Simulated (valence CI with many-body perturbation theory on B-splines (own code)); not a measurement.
The numbers below are computed, except where a source is named.
**Run record, Cn XCIX**

Level of theory: configuration interaction combined with many-body perturbation theory (CI+MBPT): four valence electrons over a frozen Dirac-Fock core [Ne], radial functions for each j: 11 s, 11 p, 9 d, 7 f, 5 g, 2 h, 1 i, with the one-electron correlation potential Σ1 (screened to all orders), the two-electron term Σ2, the three-electron term Σ3, Breit, model QED; selected single and double excitations, second order for the rest (own B-spline code, finite nucleus).

Command, and the settings that its task file holds:

```sh
python run_cv.py task.json out
```

```
atom Cn  Z=112  mass_number=285  rms_radius_fm=6.0716
core [Ne]
valence 3s2 3p2
avg = 1
basis = L
breit = 1
cap = 40000
capref = 1200
cscale = 1
de = 0.0
dress = 0
eps = 2e-08
h = 0.27
hh = 1
l2 = 3
lcore = 6
maxit = 60
n2 = 5
natural = 1
nlev = 60
nno = [7, 7, 6, 5, 4, 2, 1]
nroot = 26
nsp = [4, 4, 3, 2, 1, 0, 0]
pt2 = 1
qed = 1
rpa = 1
s1 = 1
s2 = 1
s3 = 1
screen = 1
tol = 2e-05
```

Q: Roughly how long does this run take on one core of Arm Neoverse V2, and how much memory?

A: 3.1 min on 1 thread of Arm Neoverse V2, on a shared host, peak memory 1.1 GiB.

Log. The first blocks belong to the next ion, which gives the ionisation energy. Fields: 2J, parity (1 odd), roots, reference size, generating configurations, candidates as configurations/state functions, variational space P, stored matrix elements, Davidson steps; e2 is the range of second-order energies in hartree. The first line gives the box (bohr), its intervals, the orbitals and the steps of their self-consistent field. Window is the range of levels sought, series limit the energy at which the first omitted orbital would enter, core excitation an estimate of the first excitation out of the core, left out the lowest levels not solved, and shifts from estimates the range by which levels moved from their first estimate, all in cm⁻¹.

```
rmax 1.2 intervals 53 orbitals 81 references ['3s2 3p2', '3s2 3p 3d', '3s 3p3', '3s2 3d2', '3s 3p2 3d'] scf 2 t 0.8
2J=1 par=1 roots 2 ref 37 generators 2 cand 2875/4168 P 1912/2883 nnz 1.6e+06 it 5
2J=1 par=1 roots 2 ref 37 generators 3 cand 2153/3120 P 2255/3400 nnz 2.2e+06 it 4
   second order: generators 5 cand 1810/2603 e2 -0.00001 -0.00000
reference levels 696, estimated 184, window 58344487 1/cm; series limit 124290441, core excitation 147888746
2J=0 par=0 roots 9 ref 34 generators 9 cand 13661/22867 P 5160/7999 nnz 4.1e+06 it 5
2J=0 par=0 roots 9 ref 34 generators 11 cand 11717/21005 P 9635/16348 nnz 1.6e+07 it 5
   second order: generators 21 cand 13002/24315 e2 -0.00003 -0.00000
2J=2 par=0 roots 11 ref 65 generators 6 cand 14970/63610 P 2616/8000 nnz 5.8e+06 it 5
2J=2 par=0 roots 11 ref 65 generators 8 cand 15899/64977 P 10019/39571 nnz 1.1e+08 it 8
   second order: generators 17 cand 9985/39405 e2 -0.00004 -0.00001
2J=4 par=0 roots 17 ref 89 generators 13 cand 20843/110836 P 2515/8000 nnz 5.9e+06 it 6
2J=4 par=0 roots 17 ref 89 generators 16 cand 19262/105422 P 9052/40000 nnz 1e+08 it 8
   second order: generators 28 cand 18274/99598 e2 -0.00054 -0.00017
2J=4 par=1 roots 12 ref 96 generators 11 cand 20801/110527 P 2411/7999 nnz 6.1e+06 it 4
2J=4 par=1 roots 12 ref 96 generators 15 cand 19227/105121 P 9163/39994 nnz 1e+08 it 5
   second order: generators 23 cand 12475/73126 e2 -0.00055 -0.00009
2J=2 par=1 roots 10 ref 79 generators 9 cand 17611/70624 P 2919/7998 nnz 5.7e+06 it 5
2J=2 par=1 roots 10 ref 79 generators 13 cand 17211/71309 P 10758/38310 nnz 8.9e+07 it 7
   second order: generators 18 cand 9372/40997 e2 -0.00010 -0.00001
2J=6 par=1 roots 8 ref 83 generators 8 cand 19561/112838 P 2491/7998 nnz 5.8e+06 it 5
2J=6 par=1 roots 8 ref 83 generators 9 cand 19426/117783 P 8765/39999 nnz 1e+08 it 8
   second order: generators 18 cand 16078/104051 e2 -0.00049 -0.00016
2J=6 par=0 roots 10 ref 64 generators 5 cand 16675/102183 P 2021/8000 nnz 6.5e+06 it 5
2J=6 par=0 roots 10 ref 64 generators 8 cand 18318/107225 P 7509/39997 nnz 1.2e+08 it 7
   second order: generators 14 cand 14330/85509 e2 -0.00031 -0.00015
2J=0 par=1 roots 5 ref 30 generators 5 cand 12185/20400 P 4983/7999 nnz 4.6e+06 it 4
2J=0 par=1 roots 5 ref 30 generators 8 cand 11802/20734 P 8269/14019 nnz 1.3e+07 it 5
   second order: generators 12 cand 8516/14714 e2 -0.00003 -0.00000
2J=8 par=0 roots 6 ref 44 generators 6 cand 17174/107096 P 2468/7998 nnz 6.4e+06 it 5
2J=8 par=0 roots 6 ref 44 generators 8 cand 17074/106523 P 8058/39996 nnz 1.2e+08 it 7
   second order: generators 14 cand 15783/99835 e2 -0.00017 -0.00006
2J=8 par=1 roots 3 ref 54 generators 4 cand 15794/94452 P 2073/8000 nnz 6.3e+06 it 4
2J=8 par=1 roots 3 ref 54 generators 4 cand 14543/89004 P 7527/37447 nnz 1.1e+08 it 5
   second order: generators 9 cand 11925/76903 e2 -0.00009 -0.00004
2J=10 par=0 roots 2 ref 17 generators 2 cand 8301/46738 P 2052/7989 nnz 9.4e+06 it 4
2J=10 par=0 roots 2 ref 17 generators 4 cand 12782/81187 P 4667/22671 nnz 6.2e+07 it 5
   second order: generators 5 cand 10167/66505 e2 -0.00006 -0.00005
2J=10 par=1 roots 1 ref 26 generators 2 cand 8578/52156 P 2101/7996 nnz 7.9e+06 it 4
2J=10 par=1 roots 1 ref 26 generators 3 cand 11581/77298 P 4087/19261 nnz 4.4e+07 it 5
   second order: generators 4 cand 10770/69980 e2 -0.00007 -0.00007
left out: unestimated 84597441, estimated 61631445, shifts from estimates -27 to 197
operators 0.6
```

The Davidson iterations converged.

No measured spectrum was set against this ion. As an estimate, large intervals hold to a few tenths of a per cent, small ones and those within an open d or f shell to about a per cent. The start configuration was taken from a lighter ion of the sequence.

```
Valence energy                            : -2918.868 hartree
Ionisation energy                         : 19338 eV
Reference configurations for the orbitals : 3s2 3p2, 3s2 3p 3d, 3s 3p3, 3s2 3d2, 3s 3p2 3d
Radial orbitals                           : 81
Box radius                                : 1.158 bohr
Largest variational space                 : 40000
Lowest levels                             : (3s^2 3p1/2^2) J=0 0.0, (3s^2 3p1/2 3p3/2) J=1 2982.7, (3s^2 3p1/2 3p3/2) J=2 2995.4, (3s 3p1/2^2 3p3/2) J=2 3313.4, (3s 3p1/2^2 3p3/2) J=1 3348.8, (3s^2 3p1/2 3d3/2) J=2 3355.5, (3s^2 3p1/2 3d3/2) J=1 3450.4, (3s 3p1/2^2 3d3/2) J=1 3695.8, (3s 3p1/2^2 3d3/2) J=2 3709.8, (3s^2 3p1/2 3d5/2) J=2 3935.7, (3s^2 3p1/2 3d5/2) J=3 3940.8, (3s 3p1/2^2 3d5/2) J=3 4267.8, (3s 3p1/2^2 3d5/2) J=2 4294.6, (3s^2 3p3/2^2) J=2 5996.8 eV
```

Levels are named by their leading jj configuration (3d3/2^4 stands for four electrons in 3d with j = 3/2), which in mixed levels can hold well under half, so a name can repeat and another be missing.
